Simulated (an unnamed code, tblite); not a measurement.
Spin states of Co(GeMe3)(CO)4 (C7H9CoGeO4), formally d⁸, each relaxed with r2SCAN-D4/def2-SVP in the unnamed code. Electronic energies in the gas phase.

The 6-31G sets use Cartesian d functions. The xTB rows come from tblite. B3LYP takes the VWN-RPA correlation. HSE06 is defined as in plane-wave codes, on full-range PBE exchange. Correlated methods freeze 25 core orbitals; core or outer-core shells of Co, Ge are correlated, in sets that lack core-valence functions. Single mean-field runs in def2-TZVP are fitted with def2-universal-jkfit.

Singlet geometry (C3v within 0.1 Å):

Cartesian coordinates in Å:
```
Co 1.487 0.427 0.802
Ge -0.611 -0.175 -0.330
C -1.919 1.260 -0.073
C -0.266 -0.420 -2.243
C -1.303 -1.841 0.434
H -2.861 0.983 -0.574
H -1.558 2.204 -0.507
H -2.126 1.417 0.996
H 0.126 0.504 -2.693
H 0.456 -1.232 -2.412
H -1.210 -0.681 -2.748
H -0.583 -2.663 0.305
H -1.518 -1.723 1.506
H -2.238 -2.113 -0.082
C 3.004 0.862 1.617
O 3.984 1.144 2.144
C 0.417 0.430 2.212
O -0.275 0.434 3.134
C 1.385 1.796 -0.315
O 1.323 2.690 -1.040
C 1.980 -1.142 0.146
O 2.306 -2.163 -0.277
```

Triplet geometry (Cs within 0.1 Å):

Cartesian coordinates in Å:
```
Co -0.570 -1.686 -0.013
Ge 0.224 0.653 -0.027
C 1.866 0.880 1.030
C 0.582 1.132 -1.899
C -1.109 1.890 0.720
H 2.133 1.949 1.047
H 2.708 0.319 0.600
H 1.716 0.548 2.069
H 1.354 0.477 -2.329
H -0.334 1.052 -2.504
H 0.941 2.173 -1.942
H -2.021 1.924 0.108
H -1.384 1.600 1.746
H -0.675 2.902 0.755
C -1.116 -3.401 -0.341
O -1.477 -4.486 -0.407
C -0.699 -1.508 1.797
O -0.756 -1.326 2.928
C 1.307 -2.010 -0.271
O 2.233 -1.970 -0.963
C -2.174 -0.831 -0.632
O -2.749 -0.281 -1.472
```

Run but left out: HF/6-31G, B2PLYP/def2-TZVP (singlet: restricted singlet, unstable in another Hartree–Fock run and untested here); HF/def2-TZVP, MP2/def2-TZVP (singlet: restricted singlet, unstable towards broken spin symmetry).

Only these spin states were relaxed.

```tsv
level	triplet − singlet (kcal/mol)	lowest of these	remarks
GFN1-xTB	63.0	singlet	–
GFN2-xTB	54.4	singlet	–
PBE-D4/def2-TZVP	55.4	singlet	restricted SCF unstable in HF (singlet)
r2SCAN-D4/def2-TZVP	51.2	singlet	restricted SCF unstable in HF (singlet)
B3LYP-D4/6-31G	43.7	singlet	restricted SCF unstable in HF (singlet)
PBE0-D4/def2-TZVP	43.8	singlet	restricted SCF unstable in HF (singlet)
HSE06-D4/def2-TZVP	43.7	singlet	restricted SCF unstable in HF (singlet)
ωB97X-V/def2-TZVP	46.9	singlet	restricted SCF unstable in HF (singlet)
RPA@PBE/def2-TZVP	54.3	singlet	restricted SCF unstable in HF (singlet)
```

| state | donor atoms | mean metal–ligand distance (Å) | range (Å) | Mulliken spin on the metal (PBE0) |
| --- | --- | --- | --- | --- |
| singlet | 5 | 1.909 | 1.77–2.46 | 0 |
| triplet | 5 | 1.993 | 1.82–2.47 | 1.48 |

⟨S²⟩ at PBE0-D4/def2-TZVP: singlet 0.00 (pure 0.00), triplet 2.07 (pure 2.00).

Change of the triplet − singlet gap on mixing in exact exchange, in kcal/mol: PBE to PBE0 (25 % exact exchange) -11.6.

The xTB methods have no spin-polarisation term.

Cost: timed runs behind this (inputs of 22 atoms), wall time on 2 threads of AMD EPYC 7R13 plus one NVIDIA H100 GPU, for 16 of the runs. For example: B3LYP-D4/6-31G single point in the unnamed code (2 runs), 2.1 to 2.9 s each on one NVIDIA H100 GPU, with 2 threads; PBE0-D4/def2-TZVP single point in the unnamed code (2 runs), 1.9 to 3.3 s each on one NVIDIA H100 GPU, with 2 threads; r2SCAN-D4/def2-TZVP single point in the unnamed code (2 runs), 3.1 to 4.2 s each on one NVIDIA H100 GPU, with 2 threads; wB97X-V/def2-TZVP single point in the unnamed code (2 runs), 3.9 to 6.5 s each on one NVIDIA H100 GPU, with 2 threads; r2SCAN-D4/def2-SVP relaxation in the unnamed code (2 runs), 12 to 82 s each on one NVIDIA H100 GPU, with 2 threads. The hosts and some GPUs were shared, so the times are rough. The unnamed code was a development build.
